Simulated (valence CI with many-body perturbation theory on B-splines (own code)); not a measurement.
Values are calculated unless marked as measured or tabulated.
## A CI+MBPT run for Cn⁶³⁺

Method: configuration interaction combined with many-body perturbation theory (CI+MBPT): three valence electrons over a frozen Dirac-Fock core [Kr] 4d10, radial functions for each j: 5 s, 5 p, 5 d, 5 f, 2 g, with the one-electron correlation potential Σ1 (screened to all orders), the two-electron term Σ2, the three-electron term Σ3, Breit, model QED; selected single and double excitations, second order for the rest (own B-spline code, finite nucleus).

Command, and the settings that its task file holds:

```sh
python run_cv.py task.json out
```

```
atom Cn  Z=112  mass_number=285  rms_radius_fm=6.0716
core [Kr] 4d10
valence 4f3
avg = 1
basis = S
breit = 1
cap = 10000
capref = 1200
cscale = 1
de = 0.0
dress = 0
ecut = 242000
eps = 2e-08
h = 0.27
hh = 1
l2 = 3
lcore = 6
maxit = 60
n2 = 5
natural = 1
nlev = 21
nno = [2, 2, 3, 3, 2]
nroot = 26
nsp = [3, 3, 2, 2, 0]
pt2 = 1
qed = 1
rpa = 1
s1 = 1
s2 = 1
s3 = 1
screen = 1
tol = 2e-05
```

It took 74 s on 1 thread of Arm Neoverse N1 (shared host).

Log. The first blocks belong to the next ion, which gives the ionisation energy. Fields: 2J, parity (1 odd), roots, reference size, generating configurations, candidates as configurations/state functions, variational space P, stored matrix elements, Davidson steps; e2 is the range of second-order energies in hartree. The first line gives the box (bohr), its intervals, the orbitals and the steps of their self-consistent field. Window is the range of levels sought, series limit the energy at which the first omitted orbital would enter, core excitation an estimate of the first excitation out of the core, left out the lowest levels not solved, and shifts from estimates the range by which levels moved from their first estimate, all in cm⁻¹.

```
rmax 2.3 intervals 55 orbitals 39 references ['4f3', '4f2 5s', '4f2 5p', '4f2 5d', '4f 5s2'] scf 2 t 1.7
2J=8 par=0 roots 2 ref 24 generators 2 cand 216/216 P 207/207 nnz 0 it 0
2J=8 par=0 roots 2 ref 24 generators 2 cand 33/33 P 233/233 nnz 0 it 0
   second order: generators 4 cand 7/7 e2 -0.00000 -0.00000
2J=4 par=0 roots 2 ref 42 generators 3 cand 273/273 P 279/279 nnz 0 it 0
2J=4 par=0 roots 2 ref 42 generators 3 cand 36/36 P 304/304 nnz 0 it 0
   second order: generators 4 cand 11/11 e2 -0.00000 -0.00000
2J=0 par=0 roots 2 ref 17 generators 2 cand 94/94 P 111/111 nnz 0 it 0
   second order: generators 2 cand 0/0 e2 -0.00000 -0.00000
reference levels 434, estimated 36, window 773709 1/cm; series limit 14841852, core excitation 3344482
2J=9 par=1 roots 6 ref 44 generators 4 cand 306/835 P 589/1796 nnz 0 it 3
2J=9 par=1 roots 6 ref 44 generators 4 cand 151/412 P 674/2071 nnz 0 it 5
   second order: generators 4 cand 66/137 e2 -0.00000 -0.00000
2J=3 par=1 roots 5 ref 38 generators 4 cand 286/700 P 588/1528 nnz 0 it 3
2J=3 par=1 roots 5 ref 38 generators 4 cand 152/362 P 684/1788 nnz 0 it 3
   second order: generators 4 cand 56/102 e2 -0.00000 -0.00000
2J=5 par=1 roots 5 ref 50 generators 4 cand 287/801 P 616/1949 nnz 0 it 3
2J=5 par=1 roots 5 ref 50 generators 4 cand 154/441 P 706/2252 nnz 0 it 3
   second order: generators 4 cand 64/138 e2 -0.00000 -0.00000
2J=11 par=1 roots 4 ref 33 generators 3 cand 304/700 P 489/1372 nnz 0 it 3
2J=11 par=1 roots 4 ref 33 generators 3 cand 165/346 P 567/1581 nnz 0 it 4
   second order: generators 3 cand 87/137 e2 -0.00000 -0.00000
2J=13 par=1 roots 3 ref 21 generators 2 cand 235/463 P 370/865 nnz 0 it 0
2J=13 par=1 roots 3 ref 21 generators 2 cand 153/291 P 450/1056 nnz 0 it 0
   second order: generators 2 cand 73/100 e2 -0.00000 -0.00000
2J=7 par=1 roots 5 ref 52 generators 3 cand 326/924 P 569/1924 nnz 0 it 3
2J=7 par=1 roots 5 ref 52 generators 3 cand 200/562 P 689/2299 nnz 0 it 3
   second order: generators 4 cand 430/1249 e2 -0.00000 -0.00000
2J=15 par=1 roots 3 ref 14 generators 3 cand 127/195 P 281/573 nnz 0 it 0
2J=15 par=1 roots 3 ref 14 generators 3 cand 80/102 P 305/618 nnz 0 it 0
   second order: generators 3 cand 56/57 e2 -0.00000 -0.00000
2J=1 par=1 roots 2 ref 19 generators 2 cand 273/412 P 481/812 nnz 0 it 0
2J=1 par=1 roots 2 ref 19 generators 2 cand 167/232 P 560/940 nnz 0 it 0
   second order: generators 2 cand 88/104 e2 -0.00000 -0.00000
2J=17 par=1 roots 1 ref 6 generators 1 cand 85/105 P 132/241 nnz 0 it 0
2J=17 par=1 roots 1 ref 6 generators 1 cand 73/86 P 148/265 nnz 0 it 0
   second order: generators 1 cand 57/62 e2 -0.00000 -0.00000
left out: unestimated 1143309, estimated 950197, shifts from estimates -0 to 0
operators 5.9
```

The Davidson iterations converged.

No measured spectrum was set against this ion. As an estimate, large intervals hold to a few tenths of a per cent, small ones and those within an open d or f shell to about a per cent. Only levels of the ground parity were solved; by the run's estimate the other parity begins above the list, which can be wrong where configurations are misplaced. The start configuration was taken from a lighter ion of the sequence.

```
Valence energy                            : -469.5192 hartree
Ionisation energy                         : 4156.3 eV
Reference configurations for the orbitals : 4f3, 4f2 5s, 4f2 5p, 4f2 5d, 4f 5s2
Radial orbitals                           : 39
Box radius                                : 2.333 bohr
Largest variational space                 : 2299
Lowest levels                             : (4f5/2^3) J=9/2 0, (4f5/2^3) J=3/2 83021, (4f5/2^3) J=5/2 137600, (4f5/2^2 4f7/2) J=11/2 [a] 341680, (4f5/2^2 4f7/2) J=9/2 [a] 382430, (4f5/2^2 4f7/2) J=13/2 414500, (4f5/2^2 4f7/2) J=5/2 [a] 416080, (4f5/2^2 4f7/2) J=7/2 [a] 419380, (4f5/2^2 4f7/2) J=3/2 [a] 419750, (4f5/2^2 4f7/2) J=15/2 451020, (4f5/2^2 4f7/2) J=7/2 [b] 459810, (4f5/2^2 4f7/2) J=5/2 [b] 480550, (4f5/2^2 4f7/2) J=1/2 481300, (4f5/2^2 4f7/2) J=3/2 [b] 482020 cm⁻¹
```

Levels are named by their leading jj configuration (3d3/2^4 stands for four electrons in 3d with j = 3/2), which in mixed levels can hold well under half, so a name can repeat and another be missing. Letters in brackets count levels of one name in rising energy.
